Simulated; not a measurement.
`[CH3][AlH][Cl]` + `[SiH3]N[SiH3]` → `[CH3][AlH][N]([SiH3])[SiH3]` + HCl  (ligand exchange at the Al–Cl bond)

Isolated molecules relaxed with PBE0-D4/def2-TZVP; ΔE leaves out vibrations. CCSD(T)/CBS is the MP2 limit (def2-TZVPP, def2-QZVPP) plus CCSD(T) − MP2 in def2-TZVPP, frozen cores. This one scheme is used for every species. One conformer a species, not always the lowest.

| species | CCSD/CBS(def2) energy (Eh) |
| --- | --- |
| `[CH3][AlH][Cl]` | -742.30589 |
| `[SiH3]N[SiH3]` | -637.08789 |
| `[CH3][AlH][N]([SiH3])[SiH3]` | -918.99546 |
| HCl | -460.37334 |

(1) Work out ΔE.

Largest T1 diagnostic among the species: 0.011.

## Answers

(1) ΔE = (-918.99546) + (-460.37334) − (-742.30589) − (-637.08789) = 0.02498 Eh = +0.68 eV. CCSD(T)/CBS gives +0.64 eV.

In def2-TZVPP, CCSD(T) changes the Hartree–Fock value by −0.30 eV (the triples alone add −0.04 eV) and MP2 changes it by −0.28 eV. The D4 term adds −0.14 eV with B3LYP and −0.08 eV with PBE0; it sums over pairs of atoms, weighted by their polarisabilities, and B3LYP, whose exchange is more repulsive, gets the larger term.

B3LYP here is the variant with VWN-RPA as its local correlation; programs differ in this.

Wall-clock times of runs on species here (2 to 15 atoms): PBE0-D4/def2-TZVPP single point (4 runs), 0.2 to 4.3 s each on 2 threads, plus one NVIDIA H100 GPU for one of the runs; PBE0-D4/def2-TZVP vibrational analysis (3 runs), 1.5 s to 2.8 min each on 2 threads. The processor was AMD EPYC 7R13 (where recorded). Some hosts and some GPUs were shared with other jobs. The program was a development build.
